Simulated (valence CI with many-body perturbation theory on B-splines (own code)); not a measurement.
Results of a calculation; reference values are marked as such.
**Bh⁶⁸⁺: input, log and results**

Level of theory: relativistic CI+MBPT: three valence electrons over a frozen Dirac-Fock core [Kr], a basis of 5 s, 5 p, 4 d, 4 f functions for each j, with the one-electron correlation potential Σ1 (screened to all orders), the two-electron term Σ2, the three-electron term Σ3, Breit, model QED; selected single and double excitations, second order for the rest, scaled by the run's own slope (own B-spline code, finite nucleus).

Command, and the settings that its task file holds:

```sh
python run_cv.py task.json out
```

```
atom Bh  Z=107  mass_number=270  rms_radius_fm=5.9733
core [Kr]
valence 4d3
avg = 1
basis = S
breit = 1
cap = 20000
capref = 1200
cscale = 1
de = 0.0
dress = 0
eps = 2e-08
extrap = 1
h = 0.27
hh = 1
l2 = 3
lcore = 6
maxit = 60
n2 = 5
natural = 1
nlev = 30
nno = [2, 2, 2, 2, 0]
nroot = 26
nsp = [3, 3, 2, 2, 0]
pt2 = 1
qed = 1
rpa = 1
s1 = 1
s2 = 1
s3 = 1
screen = 1
tol = 2e-05
whole = 1
```

It took 26 s on 1 thread of Arm Neoverse V2 (shared host).

Log. The first blocks belong to the next ion, which gives the ionisation energy. Fields: 2J, parity (1 odd), roots, reference size, generating configurations, candidates as configurations/state functions, variational space P, stored matrix elements, Davidson steps; e2 is the range of second-order energies in hartree. The first line gives the box (bohr), its intervals, the orbitals and the steps of their self-consistent field. Window is the range of levels sought, series limit the energy at which the first omitted orbital would enter, core excitation an estimate of the first excitation out of the core, left out the lowest levels not solved, and shifts from estimates the range by which levels moved from their first estimate, all in cm⁻¹.

```
rmax 2.2 intervals 55 orbitals 31 references ['4d3', '4d2 4f', '4d 4f2', '4f3', '4d2 5s'] scf 2 t 0.8
2J=4 par=0 roots 2 ref 42 generators 2 cand 170/170 P 197/197 nnz 0 it 0
2J=4 par=0 roots 2 ref 42 generators 3 cand 15/15 P 208/208 nnz 0 it 0
   second order: generators 6 cand 4/4 e2 -0.00000 -0.00000
2J=0 par=0 roots 2 ref 17 generators 3 cand 68/68 P 85/85 nnz 0 it 0
   second order: generators 5 cand 0/0 e2 -0.00000 -0.00000
reference levels 528, estimated 16, window 1881820 1/cm; series limit 23743353, core excitation 2352275
2J=3 par=0 roots 3 ref 57 generators 3 cand 140/300 P 423/1024 nnz 0 it 0
2J=3 par=0 roots 3 ref 57 generators 7 cand 438/1007 P 478/1169 nnz 0 it 0
   second order: generators 9 cand 383/862 e2 -0.00000 -0.00000
2J=5 par=0 roots 3 ref 67 generators 2 cand 136/334 P 412/1161 nnz 0 it 0
2J=5 par=0 roots 3 ref 67 generators 6 cand 473/1257 P 474/1355 nnz 0 it 4
   second order: generators 8 cand 411/1063 e2 -0.00000 -0.00000
2J=9 par=0 roots 2 ref 50 generators 3 cand 123/241 P 318/770 nnz 0 it 0
2J=9 par=0 roots 2 ref 50 generators 5 cand 436/1026 P 359/879 nnz 0 it 0
   second order: generators 8 cand 395/917 e2 -0.00000 -0.00000
2J=7 par=0 roots 2 ref 61 generators 2 cand 132/321 P 386/1026 nnz 0 it 0
2J=7 par=0 roots 2 ref 61 generators 5 cand 463/1252 P 427/1144 nnz 0 it 0
   second order: generators 7 cand 422/1134 e2 -0.00000 -0.00000
2J=1 par=0 roots 2 ref 32 generators 2 cand 107/164 P 389/613 nnz 0 it 0
2J=1 par=0 roots 2 ref 32 generators 5 cand 355/546 P 452/718 nnz 0 it 0
   second order: generators 7 cand 292/441 e2 -0.00000 -0.00000
left out: unestimated 3061569, estimated 2085871, shifts from estimates -1 to 0
operators 2.0
```

The Davidson iterations converged.

The last digits are not significant, and no measured levels were compared; by estimate large intervals hold to a few tenths of a per cent, small ones and those within an open d or f shell to about a per cent. The list stops below the first excitations out of the core. Only levels of the ground parity were solved; by the run's estimate the other parity begins above the list, which can be wrong where configurations are misplaced.

* Valence energy: -559.8586 hartree
* Ionisation energy: 4980.2 eV (NIST: 4980 ± 50 eV (theoretical))
* Reference configurations for the orbitals: 4d3, 4d2 4f, 4d 4f2, 4f3, 4d2 5s
* Radial orbitals: 31
* Box radius: 2.164 bohr
* Largest variational space: 1355
* Lowest levels: (4d3/2^3) J=3/2 0.00, (4d3/2^2 4d5/2) J=5/2 [a] 121.52, (4d3/2^2 4d5/2) J=3/2 125.03, (4d3/2^2 4d5/2) J=9/2 128.33, (4d3/2^2 4d5/2) J=7/2 128.82, (4d3/2^2 4d5/2) J=1/2 128.83, (4d3/2^2 4d5/2) J=5/2 [b] 145.08 eV

Levels are named by their leading jj configuration (3d3/2^4 stands for four electrons in 3d with j = 3/2), which in mixed levels can hold well under half, so a name can repeat and another be missing. Letters in brackets count levels of one name in rising energy.
